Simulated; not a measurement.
Program: an electronic-structure code. Geometries: PBE0-D4/def2-TZVP. ΔE: electronic, gas phase. CCSD(T)/CBS adds triple-zeta CCSD(T) − MP2 to the extrapolated MP2 energy (def2 sets, frozen cores). DFT in def2-TZVPP. For Br outer-core shells are correlated without core-valence functions, which leaves a few kJ/mol of doubt a bond. Scalar relativity is left out up to krypton. One conformer a species, not always the lowest.

`CC(C)(C)CO` + `[NH2][Al]([F])[Br]` → `C[NH][Al]([F])[Br]` + `CC(C)CO`  (substitution at a C–C bond)

```csv
level,ΔE (kcal/mol)
B2PLYP,10.8
PBE0,10.4
HF/def2-QZVPP,8.9
MP2/def2-QZVPP,14.2
```

Question: What does CCSD(T)/CBS give? (An estimate is asked.)

Answer: Computed: +13.0 kcal/mol. The listed levels differ from it by -2.2, -2.6, -4.1, 1.2 kcal/mol.

Largest T1 diagnostic among the species: 0.010.

In def2-TZVPP, CCSD(T) changes the Hartree–Fock value by +3.9 kcal/mol (the triples alone add +0.5 kcal/mol) and MP2 changes it by +5.2 kcal/mol. The D4 term adds +1.8 kcal/mol with B3LYP and +1.0 kcal/mol with PBE0; it sums over pairs of atoms, weighted by their polarisabilities, and B3LYP, whose exchange is more repulsive, gets the larger term.

B3LYP here is the variant with VWN-RPA as its local correlation; programs differ in this.

CCSD(T)/CBS has its own doubt, a few kJ/mol and more with outer-core shells, so smaller differences from it don't rank the levels.

Wall times of runs on species here (6 to 18 atoms): PBE0-D4/def2-TZVPP single point (4 runs), 2.4 to 2.8 s each on 2 to 4 threads, plus one NVIDIA H100 GPU for one of the runs; PBE0-D4/def2-TZVP vibrational analysis (2 runs), 84 s to 3 min each on 2 to 4 threads. They ran on various AMD EPYC and Intel Xeon processors (where recorded). Some hosts and some GPUs were shared, so the times are rough. The program was a development build.
